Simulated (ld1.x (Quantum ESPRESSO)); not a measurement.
## Plane-wave convergence, TM potential for selenium (Se)

selenium (Se), norm-conserving Troullier–Martins (Kleinman–Bylander form), made with ld1.x (Quantum ESPRESSO) 7.5 (PW91, fully relativistic). Core [Ar], reference 3d10 4s1.5 4p4.5. Waves: 4p (bound): rc 1.85 bohr; 3d (bound): rc 0.95 bohr; 4s (bound): rc 1.40 bohr. Local part: the s channel. Core correction: none.

Open shells are filled in proportion to 2j + 1 (rel_dist='average').

The pseudo-atom Hamiltonian at the reference potential is diagonalised in spherical Bessel functions j_l(qr) that vanish at 20 bohr, with q² up to the cutoff. All-electron valence levels (Ry): 4p1/2 -0.5244, 4p3/2 -0.4959, 3d3/2 -4.0086, 3d5/2 -3.9427, 4s -1.3066.

Q: How do the lowest levels (Ry) of each channel move with the cutoff, and are there ghosts?

A:

| cutoff (Ry) | p1/2 #1 | p1/2 #2 | p1/2 #3 | p3/2 #1 | p3/2 #2 | d3/2 #1 | d3/2 #2 | d5/2 #1 | d5/2 #2 | s #1 | s #2 | f #1 | f #2 | Σ f·Δε (mRy) |
| --- | --- | --- | --- | --- | --- | --- | --- | --- | --- | --- | --- | --- | --- | --- |
| 8 | -0.5233 | 0.0296 | 0.1099 | -0.4767 | 0.0322 | 0.0689 | 0.1361 | 0.0689 | 0.1361 | -1.1612 | -0.0313 | 0.1199 | 0.2489 | 40652.1 |
| 15 | -0.5283 | 0.0287 | 0.1084 | -0.4878 | 0.0316 | 0.0686 | 0.1349 | 0.0686 | 0.1348 | -1.2809 | -0.0396 | 0.1199 | 0.2489 | 40440.5 |
| 25 | -2.4076 | -0.5236 | 0.0304 | -0.4955 | 0.0312 | 0.0686 | 0.1347 | 0.0686 | 0.1347 | -1.2971 | -0.0410 | 0.1199 | 0.2489 | 40388.2 |
| 35 | -4.5998 | -0.5242 | 0.0301 | -0.4957 | 0.0311 | 0.0685 | 0.1345 | 0.0685 | 0.1345 | -1.3007 | -0.0412 | 0.1199 | 0.2489 | 40380.9 |
| 50 | -4.7889 | -0.5244 | 0.0301 | -0.4959 | 0.0311 | 0.0682 | 0.1332 | 0.0682 | 0.1331 | -1.3060 | -0.0415 | 0.1199 | 0.2489 | 40368.9 |
| 70 | -5.5574 | -0.5244 | 0.0301 | -0.4959 | 0.0311 | 0.0661 | 0.1248 | 0.0660 | 0.1243 | -1.3062 | -0.0415 | 0.1199 | 0.2489 | 40346.4 |
| 100 | -5.7050 | -0.5244 | 0.0301 | -0.4959 | 0.0311 | -0.7732 | 0.0721 | -0.7861 | 0.0721 | -1.3065 | -0.0415 | 0.1199 | 0.2489 | 31876.1 |
| 140 | -5.7638 | -0.5244 | 0.0301 | -0.4959 | 0.0311 | -3.0385 | 0.0705 | -3.0039 | 0.0706 | -1.3066 | -0.0416 | 0.1199 | 0.2489 | 9508.3 |
| 180 | -5.7687 | -0.5244 | 0.0301 | -0.4959 | 0.0311 | -3.8023 | 0.0704 | -3.7449 | 0.0704 | -1.3066 | -0.0416 | 0.1199 | 0.2489 | 2006.7 |
| 260 | -5.7700 | -0.5244 | 0.0301 | -0.4959 | 0.0311 | -4.0050 | 0.0703 | -3.9394 | 0.0703 | -1.3066 | -0.0416 | 0.1199 | 0.2489 | 29.3 |
| 400 | -5.7701 | -0.5244 | 0.0301 | -0.4959 | 0.0311 | -4.0080 | 0.0703 | -3.9423 | 0.0703 | -1.3066 | -0.0416 | 0.1199 | 0.2489 | 0.0 |

Result: ghost state, extra bound levels that the all-electron valence spectrum of the same l lacks: p1/2 at -78.5 eV (a true bound ghost makes a file unfit for plane-wave use); 10 mRy is reached at 300 Ry and 1 mRy at over 300 Ry.

Time and hardware: the run behind this needed 3.2 s of wall time on one thread (processor not recorded).
